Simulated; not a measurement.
Geometry (Å), basis aug-cc-pVTZ:
```xyz
5

N      0.00000     0.00000    -2.37005
N      0.00000     0.00000    -1.28239
H      0.00000     0.00000     0.00000
N      0.00000     0.00000     1.28239
N      0.00000     0.00000     2.37005
```

Output of a run of the program:

```
Functional definition: HF
integrals: 0.15 GiB planned
326 factors; integrals over basis functions are off by at most 8.2e-1 eV
470 factors; integrals over basis functions are off by at most 6.8e-1 eV
mean field: 0.49 GiB planned
mean field evaluation 1: about -5911.6600 eV, gradient 2.3e1 eV
mean field evaluation 2: about -5912.7190 eV, gradient 1.6e1 eV
mean field evaluation 4: about -5913.6076 eV, gradient 1.3e0 eV
mean field evaluation 8: about -5913.6315 eV, gradient 2.7e-1 eV
mean field evaluation 16: about -5915.3739 eV, gradient 5.4e-1 eV
mean field evaluation 32: about -5912.8619 eV, gradient 7.9e0 eV
mean field evaluation 64: about -5913.5743 eV, gradient 9.6e-7 eV
mean field evaluation 96: about -5914.6725 eV, gradient 2.9e0 eV
mean field evaluation 128: about -5915.3863 eV, gradient 9.1e-2 eV
mean field evaluation 160: about -5913.8199 eV, gradient 8.6e-3 eV
mean field evaluation 192: about -5913.7315 eV, gradient 9.2e0 eV
mean field -5915.38649755 eV, -217.3864441922 hartree, gradient 1.3e-6 eV, S^2 1.270791; 20 other end points of the search recorded, 0 dependent functions left out
4 core orbitals not correlated
reference -5915.38649755 eV, -217.3864441922 hartree; 10, 9 occupied and 193, 194 virtual orbitals, 470 factors
second order -18.23022458 eV of doubles, -0.00000000 eV of singles
Total energy: -5933.61672213 eV, -218.0563925884 hartree
```

Question: Write an input that produces this run.

Answer: Several could match; the one computed here: 
Input:
```yaml
crystal:
  periodic: [false, false, false]
  atoms:
    - {symbol: N, position_ang: [-0.00000000, -0.00000000, -2.37005482]}
    - {symbol: N, position_ang: [-0.00000000, -0.00000000, -1.28238829]}
    - {symbol: H, position_ang: [0.00000000, 0.00000000, 0.00000000]}
    - {symbol: N, position_ang: [0.00000000, 0.00000000, 1.28238829]}
    - {symbol: N, position_ang: [0.00000000, 0.00000000, 2.37005482]}
basis:
  gaussian:
    orbitals: aug-cc-pVTZ
    fitting: {mean_field: def2-universal-jkfit, correlation: aug-cc-pVTZ-RIFIT.json}
total_charge: 2
magnetization: {spin_polarized: true, initial_magnetization: 1}
correlation: {method: mp2, electrons: outside_noble_gas}
```
A basis named .json is the Basis Set Exchange file of that set.

The determinant is spin-contaminated: <S^2> is 1.27 against 0.75 for a pure state.
